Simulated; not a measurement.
Isoelectronic series with 2 electrons, all held in the configuration [He], which need not be the ground one along the series. Calculated with a radial shooting solver on a logarithmic mesh with Libxc functionals: scalar-relativistic Kohn-Sham, PBE, spin-unpolarised, spherical densities, finite nucleus; Fermi nuclear charge, rms radius of each element as measured or else 0.836 A^(1/3) + 0.57 fm. Total energies (hartree) and mean radii <r> (bohr):

ion     E (hartree)        1s
He         -2.89307    0.9458
N5+       -44.73458    0.2273
Mg10+    -136.77395    0.1291
Cl15+    -279.39034   0.08994
Ti20+    -473.17160   0.06888
Co25+    -718.92913   0.05568
Ge30+   -1017.71467   0.04662
Rb35+   -1370.84568   0.03999
Mo40+   -1779.93100   0.03492
Ag45+   -2246.91653   0.03091
Te50+   -2774.12391   0.02764
La55+    -3364.3346   0.02492
Sm60+    -4020.8237   0.02262
Ho65+    -4747.5551   0.02063
Hf70+    -5549.2011   0.01889
Ir75+    -6431.4793   0.01736
Pb80+    -7401.1478   0.01598
Fr85+    -8466.3333   0.01473
U90+     -9637.3406   0.01359
Bk95+   -10927.8359   0.01254
No100+  -12352.5544   0.01156
Bh105+  -13932.4034   0.01064
Cn110+  -15693.0029  0.009765

Time and hardware: 23 timed runs behind this needed 0.03 to 0.04 s of wall time each (median 0.04 s), on one thread (processor not recorded).
